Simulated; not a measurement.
Born–Oppenheimer molecular dynamics of Cl2H6OSiSn (11 atoms, charge 0, multiplicity 1). It starts at the highest image of a converged band, a first-order saddle point between two minima.

All numbers below come from an electronic-structure code, RKS PBE0-D4/def2-SVP.

```yaml
ensemble: NVE (velocity Verlet)
time_step: 0.5 fs
steps_asked: 200
starting_velocities_drawn_for: 300 K
seed: 11358
```

First frame:

```xyz
11
Properties=species:S:1:pos:R:3
Sn 0.112 0.220 -0.095
H -0.889 0.673 1.613
Cl 2.112 0.174 -1.368
Cl -1.115 1.822 -1.274
H -0.438 -1.392 -0.122
O 1.231 0.940 1.553
Si 2.790 1.531 1.885
H 3.774 0.418 1.799
H 3.135 2.616 0.927
H 2.734 2.066 3.274
H 0.072 0.928 1.919
```

Q: What does the run give?

A: All steps were run.

| Item | Value |
| --- | --- |
| steps done | 200 |
| time covered | 100 fs |
| mean temperature over the second half | 845 K |
| spread of the potential energy over the second half | 10.7 meV per atom |
| mean potential energy of the second half above the start | -57.6 meV per atom |

The conserved energy stayed within 0.067 meV per atom of its start (net change 0.045 meV per atom), so the integration is sound. The kinetic energy rose, since the run started high on the potential surface and went downhill. It ends in pieces (Cl2H4OSiSn + H2), so much of that is their flight and rotation, not heat. A run of 0.1 ps of so small a system gives no equilibrium averages. The orbitals stay closed-shell, which can raise the energy where a bond breaks towards radicals; this wasn't checked here.

Q: What happens to the structure?

A: Between its relaxed ends the band would form Sn1–O6, H2–H11 and break Sn1–H2, O6–H11. These pairs go: Sn1–O6 2.12 → 2.09 Å, H2–H11 1.04 → 0.74 Å, Sn1–H2 2.03 → 6.50 Å, O6–H11 1.21 → 6.48 Å. In the last frame they stand as after the step (other bonds may differ from the relaxed reactants and products). It ends as Cl2H4OSiSn + H2. Pairs count as bonded within 1.25 times the sum of covalent radii (0.12 Å more for H–H). This is one draw of velocities; another would differ in detail.

Q: How do temperature and energy run in time?

A: 
```csv
time (fs),T (K),potential energy less start (eV),conserved less start (meV/atom)
0,300,0.000,0.00
8,147,0.179,0.03
16,198,0.119,0.02
24,348,-0.055,0.03
32,678,-0.440,0.02
40,803,-0.585,0.03
48,876,-0.669,0.02
56,749,-0.522,0.03
64,811,-0.594,0.04
72,1027,-0.845,0.02
80,891,-0.687,0.04
88,768,-0.544,0.05
96,763,-0.538,0.04
```

Time of the run: 7.2 min on 4 threads of Arm Neoverse V2, with other jobs on the host, peak memory 0.36 GiB.
